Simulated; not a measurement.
Program: an electronic-structure code.

The input (input.yaml):

```yaml
crystal:
  periodic: [false, false, false]
  atoms:
    - { symbol: Ge, position_ang: [0.479658, -0.008922, 0.107411] }
    - { symbol: Ge, position_ang: [0.363529, -0.039088, 2.53672] }
    - { symbol: H, position_ang: [-0.926365, -0.708026, 3.023865] }
    - { symbol: H, position_ang: [1.551827, -0.820471, 3.111605] }
    - { symbol: H, position_ang: [0.410109, 1.387016, 3.09705] }
    - { symbol: H, position_ang: [1.949947, -0.003641, -0.333503] }
    - { symbol: H, position_ang: [-0.203279, 1.233624, -0.465166] }
    - { symbol: H, position_ang: [-0.186703, -1.259866, -0.477168] }
    - { symbol: S, position_ang: [-3.482957, 0.324437, 0.815863] }
    - { symbol: H, position_ang: [-3.473803, -0.946929, 0.391753] }
    - { symbol: H, position_ang: [-3.613863, -0.030934, 2.101372] }
basis:
  gaussian: { orbitals: def2-SVP }
hamiltonian:
  xc: { name: BHLYP }
neb:
  order_check: false
  images: 7
  f_tol: 0.03
  max_iterations: 8
  optimiser: fire
  climbing: true
  final_atoms:
    - { symbol: Ge, position: [-0.47207085, 0.15275953, -1.01310705] }
    - { symbol: Ge, position: [-0.27545592, -0.27102367, 3.67674499] }
    - { symbol: H, position: [-0.84702956, -0.29671943, 5.09559639] }
    - { symbol: H, position: [1.02432583, -1.07765386, 3.63745031] }
    - { symbol: H, position: [0.00308059, 1.17225529, 3.25805628] }
    - { symbol: H, position: [0.48426468, 0.08853883, 0.18046341] }
    - { symbol: H, position: [-0.08955211, 1.30580079, -1.93806427] }
    - { symbol: H, position: [-0.43862987, -1.17673924, -1.77024571] }
    - { symbol: S, position: [-2.54517461, 0.62107158, -0.33197423] }
    - { symbol: H, position: [-2.68974516, -0.4929236, 0.40069229] }
    - { symbol: H, position: [-1.28591301, -0.89816621, 2.71418959] }
  initial_path: idpp
```

Launched with:

```bash
$ dft run input.yaml --threads 4 --pin off --max-ram 5120MiB --backend cpu --events-out ev --progress --plain --runs-dir out
```

Problem. What happens when this is run?

Solution. The input was rejected before any iteration.

```
Error: 11 input errors — fix all and re-run
  1. invalid value for `neb.final_atoms`: atom 0 takes position alone, and under basis.gaussian position_ang alone
  2. invalid value for `neb.final_atoms`: atom 1 takes position alone, and under basis.gaussian position_ang alone
  3. invalid value for `neb.final_atoms`: atom 2 takes position alone, and under basis.gaussian position_ang alone
  4. invalid value for `neb.final_atoms`: atom 3 takes position alone, and under basis.gaussian position_ang alone
  5. invalid value for `neb.final_atoms`: atom 4 takes position alone, and under basis.gaussian position_ang alone
  6. invalid value for `neb.final_atoms`: atom 5 takes position alone, and under basis.gaussian position_ang alone
  7. invalid value for `neb.final_atoms`: atom 6 takes position alone, and under basis.gaussian position_ang alone
  8. invalid value for `neb.final_atoms`: atom 7 takes position alone, and under basis.gaussian position_ang alone
  9. invalid value for `neb.final_atoms`: atom 8 takes position alone, and under basis.gaussian position_ang alone
 10. invalid value for `neb.final_atoms`: atom 9 takes position alone, and under basis.gaussian position_ang alone
 11. invalid value for `neb.final_atoms`: atom 10 takes position alone, and under basis.gaussian position_ang alone
```

The BHLYP/def2-SVP path search behind this (11 atoms in its input) lasted 0.03 s of wall time on 4 threads of Arm Neoverse V1. The host was shared, and the program was a development build.
